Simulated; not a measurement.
Mo(CtBu)(OH)3 (C5H12MoO3). The state is a singlet with charge 0. Geometry PBE-D4/def2-SVP, basis def2-TZVP.

```
atom   x (Å)   y (Å)   z (Å)
 Mo1  -1.100   1.919   0.295
  C2  -0.245   0.431   0.054
  C3   0.484  -0.860  -0.106
  C4   1.690  -0.648  -1.049
  C5   0.975  -1.319   1.286
  C6  -0.480  -1.909  -0.704
  H7   1.358  -0.314  -2.053
  H8   2.254  -1.596  -1.172
  H9   2.381   0.118  -0.641
 H10   1.525  -2.281   1.200
 H11   0.121  -1.466   1.976
 H12   1.653  -0.567   1.736
 H13  -0.845  -1.591  -1.702
 H14  -1.361  -2.054  -0.048
 H15   0.037  -2.885  -0.818
 O16  -0.014   2.755   1.643
 H17  -0.330   3.660   1.849
 O18  -2.825   1.267   0.841
 H19  -3.468   2.000   0.948
 O20  -1.115   2.847  -1.365
 H21  -0.695   2.492  -2.169
```

| run | HOMO (eV) | LUMO (eV) |
| --- | --- | --- |
| A | -7.93 | 0.17 |
| B | -5.55 | -1.68 |
| C | -5.34 | -1.79 |
| D | -6.19 | -1.28 |
| E | -6.59 | -0.90 |

In the def2 sets Mo takes a core potential; there is no spin–orbit coupling. HSE06 is defined as in plane-wave codes, on full-range PBE exchange.

The runs used CAM-B3LYP, HSE06, PBE, PBE0, r2SCAN. Estimate which is which.

A CAM-B3LYP (range-separated); B r2SCAN (0 % exact exchange); C PBE (0 % exact exchange); D HSE06 (range-separated); E PBE0 (25 % exact exchange). Exact exchange lowers occupied and raises empty levels; among semilocal functionals meta-GGAs tend to open the gap a little, and such runs are hard to tell apart. The gap grows from 3.55 eV (PBE) to 8.10 eV (CAM-B3LYP). The restricted singlet is unstable towards broken spin symmetry in Hartree–Fock (as tested in another run); at CAM-B3LYP-D4/def2-TZVP, r2SCAN-D4/def2-TZVP, PBE-D4/def2-TZVP, HSE06-D4/def2-TZVP and others this wasn't settled.

Cost: 5 timed runs behind this (inputs of 21 atoms) took 12 to 30 s of wall time each (median 21 s), on 4 threads of Arm Neoverse N1. For example: PBE-D4/def2-TZVP single point, 12 s; r2SCAN-D4/def2-TZVP single point, 21 s; CAM-B3LYP-D4/def2-TZVP single point, 22 s. Launch command: `dft run in.yaml --threads 4 --pin off --events-out ev --progress --plain --max-ram 4787MiB`. Each time covers all that its run computed. The hosts were shared with other jobs. The program was a development build.
